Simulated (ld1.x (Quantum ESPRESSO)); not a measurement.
Building the RRKJ potential for Mn (LDA (PZ), scalar-relativistic).

```
Element                 : manganese
Generator               : ld1.x (Quantum ESPRESSO) 7.5
Type                    : norm-conserving RRKJ (Kleinman–Bylander form)
Functional              : LDA (PZ)
Relativity              : scalar-relativistic
Frozen core             : [Ne]
Valence charge          : 15
Reference configuration : 3s2 3p6 3d5 4s2 4p0
Partial waves           : 3p (bound): rc 1.50 bohr; 3d (bound): rc 1.50 bohr; 3s (bound): rc 1.05 bohr
Local potential         : the s channel
Core correction         : none
```

Occupied shells without a wave of their own: 4s. They enter only through the test configuration that unscreens the potential.

Calculated quality:

```json
{
  "Cutoffs needed": "140 Ry and 200 Ry (the cutoffs (Ry, on a coarse ladder) from which the occupation-weighted sum of valence levels, in a spherical-Bessel basis at the reference potential, stays within 10 and 1 mRy of its value at 400 Ry)",
  "Ghost test": "no extra level below or beside the all-electron valence levels (p, d, s, f tested) (spherical-Bessel basis up to 400 Ry, 20 bohr box)",
  "Largest excitation error": "-919 meV (all-electron minus pseudo) for 3s2 3p6 3d4 4s0 4p0, out of 7 test configurations"
}
```

Generation and tests took about 1.8 s on one core of a shared server CPU.
